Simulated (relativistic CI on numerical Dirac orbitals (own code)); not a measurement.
Lr43+: sensitivity of the levels to the model

Base calculation: Dirac-Coulomb-Breit CI, orbitals from a KLI potential per configuration, model QED (radiative potential, 1s self-energy scaled to tabulated hydrogen-like ionisation energies), unscaled Slater integrals.

CI space (outside the closed core [Kr]): 4d10 4f14, 4d10 4f13 5s, 4d10 4f12 5s2, 4d10 4f13 5p, 4d10 4f12 5s 5p, 4d10 4f13 5d, 4d10 4f12 5p2, 4d9 4f14 5s, 4d10 4f12 5s 5d, 4d9 4f13 5s2, 4d10 4f13 5f, 4d10 4f12 5p 5d, 4d9 4f13 5s 5p, 4d9 4f14 5p, 4d10 4f13 6s, 4d10 4f13 5g. Levels of other configurations are missing.

The lowest level and the first level of each name with at least 55 % of one term (blank where a level has no safe partner in the second run):

```
                Level  Base (eV)  Shift (eV)
       4d10 4f14 1S_0      0.000       0.000
   4d10 4f13 5s 3F°_4    298.890      +0.078
   4d10 4f13 5s 3F°_2    322.041      +0.075
    4d10 4f13 5p 3D_3    392.097      +0.220
    4d10 4f13 5p 3G_3    415.462      +0.150
    4d10 4f13 5p 3G_5    553.119      +0.110
    4d10 4f13 5p 3F_4    557.041      -0.279
    4d10 4f13 5p 3D_1    574.215      +0.363
   4d10 4f12 5s2 3H_6    608.562      +0.721
   4d10 4f12 5s2 3F_4    610.565      +0.513
   4d10 4f12 5s2 3P_0    629.455      -1.168
   4d10 4f12 5s2 3H_5    630.925      +0.790
   4d10 4f12 5s2 3F_3    633.997      +0.512
   4d10 4f12 5s2 3P_2    640.350      -0.088
   4d10 4f12 5s2 1I_6    641.714      -0.343
   4d10 4f12 5s2 3P_1    644.691      -0.510
   4d10 4f12 5s2 3H_4    655.356      +0.678
   4d10 4f12 5s2 1S_0    677.176      -1.552
   4d10 4f13 5d 3P°_2    692.839      +0.538
4d10 4f12 5s 5p 3P°_0    712.676      -0.691
   4d10 4f13 5d 3H°_4    718.519      +0.155
   4d10 4f13 5d 3F°_2    719.742      +0.067
```

At this charge energies of transitions that change n are usually good to better than 1 %, and those within a shell (Δn = 0) to a few per cent.

(1) One thing was changed in a second run, which moved the levels as shown. Which?
A. Breit term removed
B. valence Slater integrals scaled by 0.9
C. configuration mixing switched off
D. QED terms removed

## Answers

(1) B. Valence Slater integrals scaled by 0.9. Scaling acts on the splittings between terms and on the mixing, and leaves the fine structure of pure LS terms nearly alone; in jj coupling it moves the levels of one term differently.

LS names give the leading component of a level, which can be under half, so a name can repeat, a term be missing and a line seem to break the LS rules.

Time and hardware: of two timed runs behind this, the shorter needed 1.5 s of wall time and the longer 1.6 s, on one thread (processor not recorded).
